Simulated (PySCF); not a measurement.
**Two-component Hartree-Fock for Db⁶⁵⁺ (dubnium, charge +65)**

Start: [Kr] 4d4; 4d3/2 filled at m_j = -3/2, -1/2, +1/2, +3/2. Calculated with PySCF 2.14 in an uncontracted even-tempered set (15 s from 12 bohr⁻², ratio 2.8; 14 p from 16 bohr⁻², ratio 2.8; 9 d from 16 bohr⁻², ratio 2.8; 3 f from 61 bohr⁻², ratio 3): generalised Hartree-Fock with the X2C-1e Hamiltonian and a Gaussian nucleus; one run each with spin-orbit coupling (SO) switched off, then screened by Boettger's factors.

```csv
spinor shell,electrons,"ε, spin-free (eV)","ε, screened SO (eV)",weight of nominal j (screened SO),"rms radius, screened SO (bohr)"
1s1/2,2,-165882.1,-165676.7,1.000,0.0123
2s1/2,2,-36107.1,-36034.6,1.000,0.0500
2p1/2,2,-29288.2,-35037.4,1.000,0.0412
2p3/2,4,-29288.2,-27468.4,1.000,0.0526
3s1/2,2,-12380.6,-12352.3,1.000,0.127
3p1/2,2,-10498.3,-11903.3,1.000,0.120
3p3/2,4,-10498.3,-10026.3,1.000,0.141
3d3/2,4,-9174.9,-9377.8,1.000,0.121
3d5/2,6,-9174.9,-9016.3,1.000,0.126
4s1/2,2,-5737.2,-5726.1,1.000,0.265
4p1/2,2,-5057.8,-5543.0,1.000,0.259
4d3/2,4,-4561.7,-4620.4,1.000,0.276
```

(1) Where does 4p3/2 lie, and what is the 4p spin-orbit splitting (screened SO)?

```
   quantity     spin-free   screened SO
E (hartree)  -35853.51022  -36086.16525
        M_J             0             0
       ⟨J²⟩         4.000         0.000
       ⟨L²⟩         6.000         2.823
       ⟨S²⟩         6.000         2.823
```

Breit and QED terms are absent; they matter most for the inner s and p1/2 levels.

Densities and radii are taken from the X2C orbitals without a picture-change correction, which distorts them close to the nucleus.

Without spin-orbit coupling the j labels of p, d and f shells carry no meaning; the spin-free column gives the mean over the occupied spinors of each nl shell, and its ⟨J²⟩ belongs to a mixture of degenerate components.

## Answers

(1) At -4890.0 eV, 653.03 eV above 4p1/2.

Of two timed runs behind this, the shorter needed 6.8 s of wall time and the longer 14 s, on one thread of Intel Xeon Platinum 8375C. The hosts were shared, so the times are rough. Work shared with other runs, such as the integrals, isn't counted.
